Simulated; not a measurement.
Reactions of CH$_{6}$B$_{2}$, SMILES `BBC`.

Calculated with an electronic-structure code (gas phase, PBE0-D4/def2-TZVP geometries, no zero-point term in ΔE). CCSD(T)/CBS adds triple-zeta CCSD(T) − MP2 to the extrapolated MP2 energy (def2 sets, frozen cores). This one scheme is used for every species. Functionals use def2-TZVPP. For Ge outer-core shells are correlated without core-valence functions, which leaves a few kJ/mol of doubt a bond. Scalar relativity is left out up to krypton. One conformer a species, not always the lowest. Close contacts that the SMILES don't draw, and that count in the energies: H···B 1.32 Å in `CB[BH][AlH][NH2]`.

| reaction | ωB97X-V (kcal/mol) | PBE0-D4 (kcal/mol) |
| --- | --- | --- |
| `BBC` + `OCS[SiH3]` → `COCS[SiH3]` + `BB` | 17.1 | 19.1 |
| `BBC` + `[Cl][GeH3]` → `C[BH][GeH2][Cl]` + BH₃ | -0.1 | 0.4 |
| `BBC` + `O=C=N[Si](F)(Cl)Cl` → `BB(C)Cl` + `O=C=N[SiH](F)Cl` | -0.8 | -0.8 |
| `BBC` + `NCS` → `CBSCN` + BH₃ | -27.5 | -27.9 |
| `BBC` + `C=N[BH][AlH][NH2]` → `CB[BH][AlH][NH2]` + `BN=C` | -11.1 | -15.3 |
| `BBC` + `O[SiH](S)Cl` → `BO[SiH](S)Cl` + `BC` | -32.3 | -30.4 |

Give the CCSD(T)/CBS values in the same order. (An estimate is asked.)

The calculation gave: 18.6, -1.8, -1.3, -29.0, -14.4, -33.0 kcal/mol.

Largest T1 diagnostic: 0.017, for `C=N[BH][AlH][NH2]`.

Wall times of runs on species here (4 to 13 atoms): PBE0-D4/def2-TZVPP single point (18 runs), 0.45 to 4.7 s each; PBE0-D4/def2-TZVP vibrational analysis (14 runs), 3.5 s to 3 min each. They ran on 2 to 4 threads of various AMD EPYC and Arm Neoverse processors (where recorded). Some hosts were shared, and the program was a development build.
